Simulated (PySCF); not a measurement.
A series of related molecules.

All values: PBE0/pcSseg-1 (PySCF) at GFN2-xTB geometries, gas phase, one conformer each.

Task: Rank by LUMO energy, lowest first.
A. `C=CO[SiH2]SC=C`
B. `C(C)#C[Si@H](SC=C)OC=C`
C. `C#C[Si@H](OC=C)SC=C`

Result: C (-0.85 eV), B (-0.65 eV), A (-0.12 eV).

Task: Rank by dipole moment, highest first.
A. `[CH2:1]=[CH:2][O:3][SiH2:4][S:5][CH:6]=[CH2:7]` with C1–C2–O3–Si4 -2°, C2–O3–Si4–S5 180°, O3–Si4–S5–C6 179°, Si4–S5–C6–C7 0°
B. `[CH2:1]=[CH:2][O:3][Si@H:4]([C:5]#[C:6][CH3:7])[S:8][CH:9]=[CH2:10]` with C1–C2–O3–Si4 -173°, C2–O3–Si4–C5 -59°, O3–Si4–S8–C9 180°, Si4–S8–C9–C10 178°
C. `[CH2:1]=[CH:2][O:3][Si@@H:4]([CH3:5])[S:6][CH:7]=[CH2:8]` with C1–C2–O3–Si4 -3°, C2–O3–Si4–C5 -172°, O3–Si4–S6–C7 -172°, Si4–S6–C7–C8 -171°
D. `[CH2:1]=[CH:2][O:3][Si@H:4]([OH:5])[S:6][CH:7]=[CH2:8]` with C1–C2–O3–Si4 1°, C2–O3–Si4–O5 178°, O3–Si4–O5–H -31°, O3–Si4–S6–C7 160°, Si4–S6–C7–C8 167°
E. `[CH:1]#[C:2][Si@H:3]([O:4][CH:5]=[CH2:6])[S:7][CH:8]=[CH2:9]` with C2–Si3–O4–C5 62°, Si3–O4–C5–C6 -6°, C2–Si3–S7–C8 -55°, Si3–S7–C8–C9 -168°

Result: B (3.72 D), E (2.19 D), A (1.58 D), C (1.41 D), D (1.15 D).

Task: Rank by the lowest Hirshfeld charge on any atom, lowest value first.
A. `C=CO[Si@H](O)SC=C`
B. `C(=C)S[Si@@H](C#CC)OC=C`
C. `C=CO[Si@@H](C)SC=C`

Result: A (-0.296 e), C (-0.214 e), B (-0.193 e).

All values together:

| SMILES | change | formula | μ (D) | HOMO (eV) | LUMO (eV) | lowest IAO charge (e) | highest IAO charge (e) | lowest Hirshfeld charge (e) | highest Hirshfeld charge (e) |
| --- | --- | --- | --- | --- | --- | --- | --- | --- | --- |
| C=CO[SiH2]SC=C | parent | C4H8OSSi | 1.58 | -6.66 | -0.12 | -0.579 (O) | +0.932 (Si) | -0.191 (O) | +0.378 (Si) |
| C=CO[Si@H](C#CC)SC=C | H on Si replaced by propynyl | C7H10OSSi | 3.72 | -6.45 | -0.65 | -0.580 (O) | +1.088 (Si) | -0.193 (C) | +0.401 (Si) |
| C=CO[Si@H](O)SC=C | H on Si replaced by OH | C4H8O2SSi | 1.15 | -6.61 | -0.05 | -0.788 (O) | +1.257 (Si) | -0.296 (O) | +0.443 (Si) |
| C=CO[Si@@H](C)SC=C | H on Si replaced by CH3 | C5H10OSSi | 1.41 | -6.50 | -0.04 | -0.732 (C) | +1.073 (Si) | -0.214 (C) | +0.408 (Si) |
| C#C[Si@H](OC=C)SC=C | H on Si replaced by ethynyl | C6H8OSSi | 2.19 | -6.58 | -0.85 | -0.576 (O) | +1.080 (Si) | -0.188 (O) | +0.410 (Si) |
| C=CO[Si@H](S)SC=C | H on Si replaced by SH | C4H8OS2Si | 1.34 | -6.79 | -0.56 | -0.575 (O) | +0.973 (Si) | -0.191 (O) | +0.366 (Si) |

Conformers: `[CH2:1]=[CH:2][O:3][SiH2:4][S:5][CH:6]=[CH2:7]` with C1–C2–O3–Si4 -2°, C2–O3–Si4–S5 180°, O3–Si4–S5–C6 179°, Si4–S5–C6–C7 0°; `[CH2:1]=[CH:2][O:3][Si@H:4]([C:5]#[C:6][CH3:7])[S:8][CH:9]=[CH2:10]` with C1–C2–O3–Si4 -173°, C2–O3–Si4–C5 -59°, O3–Si4–S8–C9 180°, Si4–S8–C9–C10 178°; `[CH2:1]=[CH:2][O:3][Si@H:4]([OH:5])[S:6][CH:7]=[CH2:8]` with C1–C2–O3–Si4 1°, C2–O3–Si4–O5 178°, O3–Si4–O5–H -31°, O3–Si4–S6–C7 160°, Si4–S6–C7–C8 167°; `[CH2:1]=[CH:2][O:3][Si@@H:4]([CH3:5])[S:6][CH:7]=[CH2:8]` with C1–C2–O3–Si4 -3°, C2–O3–Si4–C5 -172°, O3–Si4–S6–C7 -172°, Si4–S6–C7–C8 -171°; `[CH:1]#[C:2][Si@H:3]([O:4][CH:5]=[CH2:6])[S:7][CH:8]=[CH2:9]` with C2–Si3–O4–C5 62°, Si3–O4–C5–C6 -6°, C2–Si3–S7–C8 -55°, Si3–S7–C8–C9 -168°; `[CH2:1]=[CH:2][O:3][Si@H:4]([SH:5])[S:6][CH:7]=[CH2:8]` with C1–C2–O3–Si4 -5°, C2–O3–Si4–S5 -61°, O3–Si4–S5–H 10°, O3–Si4–S6–C7 176°, Si4–S6–C7–C8 0°.

Task: Give the shifts from the parent, `C=CO[SiH2]SC=C`.

Result: 
```tsv
SMILES	change in μ (D)	change in HOMO (eV)	change in LUMO (eV)
C=CO[Si@H](C#CC)SC=C	+2.14	+0.21	-0.53
C=CO[Si@H](O)SC=C	-0.43	+0.05	+0.07
C=CO[Si@@H](C)SC=C	-0.17	+0.16	+0.08
C#C[Si@H](OC=C)SC=C	+0.61	+0.08	-0.73
C=CO[Si@H](S)SC=C	-0.24	-0.13	-0.44
```

Time and hardware: 6 timed runs behind this (PBE0/pcSseg-1 NMR shielding; inputs of 15 to 20 atoms) took 39 to 97 s of wall time each (median 45 s), on one thread of Arm Neoverse N1 or Arm Neoverse V1. The hosts were shared with other jobs.
